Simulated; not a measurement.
The numbers below are computed, except where a source is named.
Species: Db3+. Configuration: [Rn] 5f14 6d2. Level of theory: scalar-relativistic Kohn-Sham, AM05, spin-polarised, spherical densities, point nucleus; open shells are filled with parallel spins first (spin-orbit coupling, left out, can overturn this in heavy ions) (a radial shooting solver on a logarithmic mesh with Libxc functionals).

Radial electron density D(r) = 4 pi r^2 rho(r):

r (bohr)   D(r) (e/bohr)   spin D(r)
0.0004772          20.52  -0.0000527
0.0005556          24.52  -0.0000626
0.0006468          29.21  -0.0000742
0.000753           34.68  -0.0000875
0.0008766          41.03   -0.000103
0.00102            48.31   -0.000120
0.001188           56.59   -0.000139
0.001383           65.89   -0.000160
0.00161            76.19   -0.000183
0.001874           87.37   -0.000207
0.002182           99.25   -0.000231
0.00254            111.5   -0.000256
0.002957           123.7   -0.000280
0.003443           135.2   -0.000303
0.004008           145.4   -0.000326
0.004666           153.4   -0.000351
0.005432           158.5   -0.000381
0.006323           160.2   -0.000424
0.007361           158.2   -0.000492
0.00857            153.1   -0.000598
0.009977           146.2   -0.000754
0.01161            139.7   -0.000963
0.01352            136.4    -0.00119
0.01574            139.0    -0.00136
0.01832            149.3    -0.00126
0.02133            166.7   -0.000544
0.02483            187.8     0.00133
0.02891            206.2     0.00508
0.03366            215.2      0.0114
0.03918            210.6      0.0208
0.04562            194.9      0.0326
0.0531             177.4      0.0450
0.06133            170.3      0.0537
0.0714             179.1      0.0551
0.08312            198.7      0.0445
0.09676            212.1      0.0224
0.1126             203.6    -0.00284
0.1311             175.0     -0.0157
0.1527             147.3    -0.00214
0.1777             140.9      0.0363
0.2069             153.9      0.0744
0.2409             161.5      0.0778
0.2804             143.5      0.0386
0.3264             106.3   -0.000875
0.38               73.95      0.0210
0.4424             61.21       0.111
0.515              61.47       0.186
0.5996             60.23       0.149
0.698              51.79      0.0103
0.8126             40.04     -0.0849
0.946              29.77      0.0216
1.101              22.07       0.362
1.282              15.92       0.811
1.493              10.68        1.18
1.738              6.461        1.31
2.023              3.512        1.18
2.355              1.738       0.877
2.741             0.7935       0.541
3.192             0.3312       0.274
3.715             0.1211       0.112
4.325            0.03654      0.0354
5.035           0.008509     0.00843
5.862           0.001437     0.00143
6.824          0.0001652    0.000165

D(r) has 5 maxima, at r = 0.00627, 0.0345, 0.0991, 0.235, 0.545 bohr, and minima at 0.0137, 0.0613, 0.171, 0.468 bohr, inside which lie 1.79, 10.64, 30.28, 63.22 electrons.

The calculation behind this took 0.45 s (wall time) on one thread (processor not recorded).
